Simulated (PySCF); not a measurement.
These 4 structures share the formula C8H12. Level of theory: PySCF 2.14.0, PBE0-D3(BJ)/def2-SVP geometry optimisation, gas phase. One conformer each; no zero-point energy, no entropy. No frequencies were run at this level. Point groups hold within 0.08 Å.

Question: Order them by energy at this level, lowest first, and give relative energies in kcal/mol.
A. `[CH3:1][C:2]#[C:3][CH2:4][CH:5]1[CH2:6][CH2:7][CH2:8]1` with C3–C4–C5–C6 66°, C4–C5–C6–C7 141°, C5–C6–C7–C8 -19°, C6–C7–C8–C5 19°, C4–C5–C8–C7 -142°
B. `[CH3:1][CH2:2][C:3]1=[CH:4][CH2:5][CH:6]=[CH:7][CH2:8]1` with C1–C2–C3–C4 116° (1-ethyl-1,4-cyclohexadiene)
C. `[CH:1]#[C:2][CH:3]1[CH2:4][CH2:5][CH2:6][CH2:7][CH2:8]1` with C2–C3–C4–C5 180°, C3–C4–C5–C6 -55°, C4–C5–C6–C7 55°, C5–C6–C7–C8 -55°
D. 1,5,5-trimethylcyclopentadiene (`C1(C)=CC=CC1(C)C`)

Answer: B (0.0), D (0.2), C (20.0), A (39.1).

As drawn, the lowest has a C=C bond outside aromatic rings, which the highest lacks; the highest has a four-membered ring and a C≡C bond, which the lowest lacks. Neighbours under 2.5 kcal/mol apart (CCC1=CCC=CC1 and CC1=CC=CC1(C)C) can change places with a better method, another conformer or zero-point energy.

```csv
SMILES,E (Eh),E rel (kcal/mol),dipole (D),point group,"A, B, C (MHz)"
CCC1=CCC=CC1,-311.46458,0.0,0.25,C1,"4165, 1398, 1133"
CC1=CC=CC1(C)C,-311.46425,0.2,0.68,Cs,"2456, 2347, 1634"
C#CC1CCCCC1,-311.43274,20.0,0.89,Cs,"4268, 1387, 1122"
CC#CCC1CCC1,-311.40230,39.1,0.20,C1,"5827, 862.4, 784.7"
```

Cost: 4 timed runs behind this (PBE0-D3(BJ)/def2-SVP geometry optimisation; inputs of 20 atoms) took 52 s to 3.1 min of wall time each, on one thread (processor not recorded).
